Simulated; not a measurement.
Results of a calculation; reference values are marked as such.
Species: Es+. Configuration: [Rn] 5f10 7s1 7p1 (not the ground configuration).

Code: a radial shooting solver on a logarithmic mesh with Libxc functionals. Model: scalar-relativistic Kohn-Sham, SCAN, spin-polarised, spherical densities, finite nucleus; open shells are filled with parallel spins first (spin-orbit coupling, left out, can overturn this in heavy ions); meta-GGA in the generalised Kohn-Sham scheme; Fermi nuclear charge, rms radius 5.85 fm (estimated from 0.836 A^(1/3) + 0.57 fm).

Energy parts (eV):
part                       energy
total                  -919719.12
kinetic                1117752.69
electron-nucleus      -2360130.93
Hartree                 337381.16
exchange-correlation    -14722.05

Orbitals (lengths in bohr, moments of r in powers of bohr; r(max) is where P^2 peaks):
orbital  occ.  eigenvalue (eV)    r(max)      <r^2>      <r>
1s up       1        -139145.2  0.007062  0.0002113  0.01220
1s down     1        -139145.2  0.007062  0.0002113  0.01220
2s up       1        -26829.35   0.04294   0.003123  0.05112
2s down     1        -26829.29   0.04294   0.003123  0.05112
2p up       3        -21664.55   0.03756   0.002916  0.04872
2p down     3        -21664.49   0.03756   0.002916  0.04872
3s up       1        -6958.272    0.1221    0.02002   0.1321
3s down     1        -6957.778    0.1221    0.02002   0.1321
3p up       3        -5544.051    0.1268    0.02218   0.1381
3p down     3        -5543.475    0.1268    0.02217   0.1381
3d up       5        -4449.170    0.1042    0.01863   0.1263
3d down     5        -4448.639    0.1042    0.01862   0.1263
4s up       1        -1866.059    0.2712    0.09095   0.2840
4s down     1        -1865.643    0.2713    0.09096   0.2840
4p up       3        -1404.196    0.2932     0.1083   0.3089
4p down     3        -1403.836    0.2933     0.1083   0.3089
4d up       5        -985.1906    0.2958     0.1174   0.3196
4d down     5        -984.7423    0.2959     0.1174   0.3196
4f up       7        -560.2072    0.2538     0.1118   0.3102
4f down     7        -559.4891    0.2539     0.1117   0.3101
5s up       1        -439.5455    0.5536     0.3744   0.5790
5s down     1        -437.4929    0.5531     0.3734   0.5782
5p up       3        -292.6695    0.6197     0.4798   0.6542
5p down     3        -290.1064    0.6185     0.4794   0.6537
5d up       5        -149.6735    0.6899     0.6462   0.7547
5d down     5        -146.8708    0.6883     0.6483   0.7556
5f up       7         -19.8026    0.8420      1.454    1.093
5f down     3         -17.1878    0.8461      1.498    1.108
6s up       1         -72.2226     1.162      1.809    1.272
6s down     1         -71.0130     1.159      1.809    1.273
6p up       3         -38.2388     1.405      2.858    1.594
6p down     3         -36.7925     1.411      2.844    1.591
7s up       1         -12.7127     2.933      12.32    3.316
7p up       1          -7.1887     3.852      21.19    4.357

The highest occupied level is 7p up at -7.189 eV. The electron density at the nucleus is 1.255e+07 e/bohr^3 (large components only). Summed over all electrons, <r^2> = 82.95 bohr^2, which gives a Langevin (diamagnetic) susceptibility term of -65.7 x 10^-6 cm^3/mol. The density falls to 0.001 e/bohr^3 at r = 5.03 bohr. The spin density at the nucleus is 314.9 e/bohr^3 (1s 1.0, 2s -4.1, 3s -19.9, 4s 21.9, 5s -72.3, 6s 12.4, 7s 376.1).

Empty levels of this run are not shown, since the potential may be unsettled where no density lies.

The calculation behind this took 0.91 s of wall time on one thread (processor not recorded).
